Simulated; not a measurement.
`IB1BC1` + H₂O → `OB1BC1` + HI at 700 K and 1 bar (formal hydrolysis of a B–I bond).

Gas-phase electronic energies from the program, PBE0-D4/def2-TZVP geometries. CBS: MP2 limit from def2 TZ/QZ plus the TZ coupled-cluster correction, frozen cores. This one scheme is used for every species. Elements past krypton have def2 core potentials. For I outer-core shells are correlated without core-valence functions, which leaves a few kJ/mol of doubt a bond. One conformer a species, not always the lowest. Close contacts that the SMILES don't draw, and that count in the energies: H···B 1.43 Å in `IB1BC1`.

```
 species  CCSD(T)/CBS energy (Eh)  H − E (kJ/mol)  S (J/(mol·K))
`IB1BC1`               -386.83473           162.6          394.2
     H₂O                -76.37941            80.5          218.4
`OB1BC1`               -165.19383           202.7          372.2
      HI               -298.03592            34.6          231.7
```

H − E and S are ideal-gas, rigid-rotor, harmonic terms from PBE0-D4/def2-TZVP, for one conformer and one mirror image of each species. 1 Eh = 2625.50 kJ/mol, R = 8.31446 J/(mol·K).

By hand: ΔE, ΔH, ΔS and ΔG.

ΔE = (-165.19383) + (-298.03592) − (-386.83473) − (-76.37941) = -0.01561 Eh = -41.0 kJ/mol. Δ(H − E) = 202.7 + 34.6 − 162.6 − 80.5 = -5.8, so ΔH = -46.8 kJ/mol. ΔS = 372.2 + 231.7 − 394.2 − 218.4 = -8.7 J/(mol·K). ΔG = -46.8 − 700 × (-8.7)/1000 = -40.7 kJ/mol.

By hand: the equilibrium constant, and the temperature at which ΔG would vanish if ΔH and ΔS stayed fixed.

log₁₀ K = −ΔG/(RT ln 10) = 3.0. ΔG = 0 at ΔH/ΔS = 5379 K, far beyond where these terms or the molecules hold.

The number of gas molecules stays the same, so ΔS is small and ΔH decides. A doubt of 5 kJ/mol in ΔE shifts log₁₀ K by 0.4 here. Other conformers and mirror images would add mixing entropy, several J/(mol·K) or more a flexible species. These are equilibria of isolated gas molecules and say nothing of rates. Largest T1 diagnostic: 0.013 (customary marks: 0.02 for closed shells, 0.045 for open ones).

Wall-clock times of runs on species here (2 to 8 atoms): PBE0-D4/def2-TZVP relaxation (4 runs), 0.8 to 20 s each; PBE0-D4/def2-TZVP vibrational analysis (4 runs), 0.8 to 86 s each. They ran on 2 threads of Arm Neoverse V2 (where recorded). Some hosts were shared, and the program was a development build.
